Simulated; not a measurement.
Reactions of `BCC(=N)N`.

Calculated with an electronic-structure code (gas phase, PBE0-D4/def2-TZVP geometries, no zero-point term in ΔE). CCSD(T)/CBS is the MP2 limit (def2-TZVPP, def2-QZVPP) plus CCSD(T) − MP2 in def2-TZVPP, frozen cores. This one scheme is used for every species, atoms too. DFT in def2-TZVPP. No spin–orbit coupling; open shells (•) take unrestricted orbitals. Spin–orbit coupling would lower the free atoms: a little for B, C. Bonds to Ga are less sure, by a few kJ/mol each and by 10 to 20 or more in all where they break to atoms, as the def2 sets lack core-valence functions. Scalar relativity is left out up to krypton. One conformer a species, not always the lowest.

```csv
reaction,ωB97X-V (kcal/mol),ωB97M-V (kcal/mol)
`BCC(=N)N` + `[SiH3][GaH][SH]` → `B[S][GaH][SiH3]` + `CC(=N)N`,-18.5,-18.6
`BCC(=N)N` → `NCC1BN1`,5.2,5.0
`BCC(=N)N` → B• + 2 C• + 7 H• + 2 N•,1098.1,1099.9
`BCC(=N)N` + H₂S → `N=C(N)S` + `BC`,1.1,1.0
`BCC(=N)N` + `CBN` → `BBN` + `CCC(=N)N`,16.1,17.6
`BCC(=N)N` + CH₃SH → `CSC(=N)N` + `BC`,-0.8,-0.9
`BCC(=N)N` + CH₄ → `CCC(=N)N` + BH₃,13.1,13.9
`BCC(=N)N` + `CCl` → `BCCl` + `CC(=N)N`,0.5,0.5
`BCC(=N)N` → `CC1NB1N`,-33.2,-34.1
```

(1) Give the CCSD(T)/CBS values in the same order. (Estimate.)

Largest T1 diagnostic: 0.014, for `B[S][GaH][SiH3]`.

Answers

(1) The program gave: -19.3, 5.1, 1088.6, 1.2, 16.7, -0.9, 13.1, 0.6, -33.2 kcal/mol.

Wall-clock times of runs on species here (3 to 13 atoms): PBE0-D4/def2-TZVPP single point (18 runs), 0.25 to 6 s each on 2 to 4 threads; PBE0-D4/def2-TZVP vibrational analysis (13 runs), 1.7 s to 2.4 min each on 2 to 4 threads, plus one NVIDIA H100 GPU for one of the runs. They ran on various AMD EPYC, Arm Neoverse and Intel Xeon processors (where recorded). Some hosts and some GPUs were shared with other jobs. The program was a development build.
